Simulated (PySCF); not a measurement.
HGa, triplet, at a GFN2-xTB geometry (such geometries of metal compounds can be far from the true shape) (the spin is typed, not shown lowest).

The PySCF input:
```python
from pyscf import gto, scf, dft, solvent

mol = gto.Mole()
mol.atom = '''
    Ga   -0.00000000   -0.00000000   -0.05376744
    H     0.00000000    0.00000000    1.66679055
'''
mol.basis = 'aug-cc-pvdz'
mol.spin = 2
mol.verbose = 4
mol.build()

mf = dft.UKS(mol)
mf.xc = 'm062x'
mf = mf.PCM()
mf.with_solvent.method = 'COSMO'
mf.with_solvent.eps = 2.3741
mf.kernel()
```

**Question.** What does this run give for the number of basis functions, Mulliken (on the basis functions themselves) charges in atom order, HOMO energy, nuclear repulsion energy, <S^2>, total energy?

**Answer.** 
The number of basis functions is 45. The Mulliken (on the basis functions themselves) charges in atom order is Ga1 -0.04, H2 0.04, the HOMO energy is -4.76 eV and the nuclear repulsion energy comes out as 9.5344 Eh. The <S^2> comes out as 2.008 and the total energy is -1925.3074 Eh.

These values belong to the state on which the SCF converged, which isn't shown to be the lowest.
